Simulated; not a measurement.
```xyz
22

C    -2.2478   -1.4913   -1.3178
N    -1.4668   -0.6455   -0.4403
C    -2.2073   -0.2078    0.7151
Hf    0.4422   -0.3229   -0.9938
F     1.2621   -1.9257   -1.6657
Se    0.1645    1.5573   -2.7903
N     1.4783    0.4038    0.5762
C     1.1090    1.6710    1.1643
C     2.6234   -0.2001    1.2138
H    -2.5963   -2.3977   -0.8043
H    -1.6577   -1.8151   -2.1842
H    -3.1277   -0.9624   -1.7073
H    -2.5571   -1.0599    1.3147
H    -1.5873    0.4192    1.3593
H    -3.0921    0.3757    0.4253
H     1.6202    1.6287   -3.0009
H     0.8168    1.5590    2.2181
H     0.2681    2.1230    0.6273
H     1.9383    2.3903    1.1206
H     2.4323   -0.4012    2.2771
H     3.5061    0.4519    1.1557
H     2.8789   -1.1503    0.7371
```

Charge 0, multiplicity 1. Hf takes the def2 core potential.

Task: List the CAM-B3LYP/def2-TZVPP orbital energies in eV. (An estimate is asked.)

Result: the program gave: Occupied: -12351.89, -1581.09, -1419.31, -1419.26, -1419.24, -672.62, -391.23, -391.20, -279.66, -279.63, -279.59, -279.56, -213.68, -157.81, -157.64, -157.58, -69.59, -58.61, -58.55, -58.51, -58.37, -58.37, -38.56, -38.00, -37.85, -32.34, -26.66, -26.52, -21.77, -21.69, -20.26, -18.83, -18.74, -15.09, -14.68, -14.56, -14.54, -14.38, -14.25, -13.55, -13.15, -13.11, -12.72, -12.71, -12.20, -12.04, -11.60, -10.82, -10.73, -8.99, -8.36, -8.10, -7.76. Lowest empty: 0.65, 0.74, 1.20, 1.23, 1.45, 1.66, 2.27, 2.55.
